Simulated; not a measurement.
Exchange energies: the exact (Fock) value of the Kohn-Sham orbitals and density-functional approximations, as 100 (|E| - |E exact|)/|E exact|, negative where the magnitude is too small. Species: As3+ [Ar] 3d10 4s2; Sn3+ [Kr] 4d10 5s1; Te4+ [Kr] 4d10 5s2; Ba2+ [Xe]. All-electron calculation, non-relativistic Kohn-Sham, exchange-only LDA, spin-polarised, spherical densities, point nucleus. Program: a radial shooting solver on a logarithmic mesh with Libxc functionals. Every spin shell is full or empty, so the densities are truly spherical. Functionals are evaluated on that one density, not self-consistently.

functional           As3+      Sn3+      Te4+      Ba2+
exact (hartree)  -80.3662  -157.894  -167.461  -188.708
LDA                 -5.62     -4.87     -4.79     -4.65
PBE                 -0.25     -0.44     -0.41     -0.43
PBEsol              -2.45     -2.27     -2.23     -2.19
AM05                -5.12     -4.53     -4.46     -4.35
SCAN                +0.34     +0.17     +0.16     +0.14
r2SCAN              +0.08     -0.10     -0.11     -0.14
MS2                 -0.28     -0.59     -0.59     -0.62
Tao-Mo              -0.49     -0.81     -0.81     -0.83

Timing: 4 timed runs behind this took 0.15 to 0.19 s of wall time each, on one thread (processor not recorded).
